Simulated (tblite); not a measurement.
Give a GFN2-xTB geometry of `C[SiH](C)P1CCOCC1`.

```xyz
24
C6H15OPSi angstrom
C      2.8163    1.3407   -0.0776
Si     1.7092   -0.1241    0.4230
C      2.5638   -1.7740    0.0112
P     -0.1521   -0.0093   -0.8452
C     -1.2137   -1.2636    0.0352
C     -2.6811   -0.9691   -0.2765
O     -3.1211    0.2607    0.2467
C     -2.4923    1.3732   -0.3420
C     -0.9953    1.4458   -0.0409
H      3.7724    1.3016    0.4338
H      3.0101    1.3293   -1.1463
H      2.3504    2.2922    0.1599
H      1.4539   -0.0616    1.8797
H      2.7528   -1.8537   -1.0554
H      1.9517   -2.6233    0.2992
H      3.5158   -1.8606    0.5246
H     -1.0557   -1.2178    1.1155
H     -0.9569   -2.2630   -0.3203
H     -3.3267   -1.7228    0.1836
H     -2.8350   -0.9876   -1.3680
H     -2.6469    1.3568   -1.4336
H     -3.0065    2.2443    0.0740
H     -0.5837    2.3695   -0.4508
H     -0.8408    1.4363    1.0408
```

Any rigid rotation of these coordinates is as good. Atoms count from 1 in this order. Si2 (SiH silicon) is distorted tetrahedral (angles from 107.0° to 114.1°). The 6-membered ring P4–C5–C6–O7–C8–C9 has internal angles of 93.7° to 113.3° (sum 651°, against 720° for a flat polygon); it is puckered, 0.28 Å rms from its mean plane, widest ring torsion 66°. P4 (three-coordinate phosphorus) is pyramidal (angles 99.8°, 99.8° and 93.7°, sum 293.3°, 0.98 Å off the plane of its three neighbours). Of the pairs four or more bonds apart, H20···H21 is among the closest relative to their van der Waals radii: 2.35 Å, 98 % of the sum of Bondi's values.

Bonds between heavy atoms (Å): C1–Si2 1.903, Si2–C3 1.903, Si2–P4 2.255, P4–C5 1.864, C5–C6 1.529, C6–O7 1.407, O7–C8 1.407, C8–C9 1.529, P4–C9 1.864.

Computed geometry: GFN2-xTB, gas phase.

Point group: Cs (tolerance 0.08 Å). Its GFN2-xTB frequencies are all real (lowest 24 cm⁻¹). The numbers are those of one conformer (C1–Si2–P4–C5 -169°, Si2–P4–C5–C6 157°, P4–C5–C6–O7 -66°, C5–C6–O7–C8 66°, C6–O7–C8–C9 -66°). 3 starts were optimised and ended at 0.00, 3.61 and 3.99 kcal/mol (GFN2-xTB); the lowest of these is shown.

On an Arm Neoverse V2 with one thread, on a shared host, this took 0.56 s. These figures are those of the optimisation.
